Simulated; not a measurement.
BF$_{2}$, doublet, at a GFN2-xTB geometry.

The input:
Input:
```yaml
crystal:
  periodic: [false, false, false]
  atoms:
    - {symbol: F, position_ang: [-1.09933277, -0.18974845, 0.05097832]}
    - {symbol: B, position_ang: [-0.01799801, 0.56075196, -0.01779468]}
    - {symbol: F, position_ang: [1.10933166, -0.12178042, -0.04109239]}
basis:
  gaussian:
    orbitals: def2-TZVP
magnetization: {spin_polarized: true, initial_magnetization: 1}
correlation: {method: mp2}
```

Q: What does this run give for the total energy, number of basis functions, MP2 correlation energy, SCF-reference <S^2>?

A: 
| Quantity | Value |
|---|---|
| total energy | -224.2838 Eh |
| number of basis functions | 93 |
| MP2 correlation energy | -0.5660 Eh |
| SCF-reference <S^2> | 0.752 |
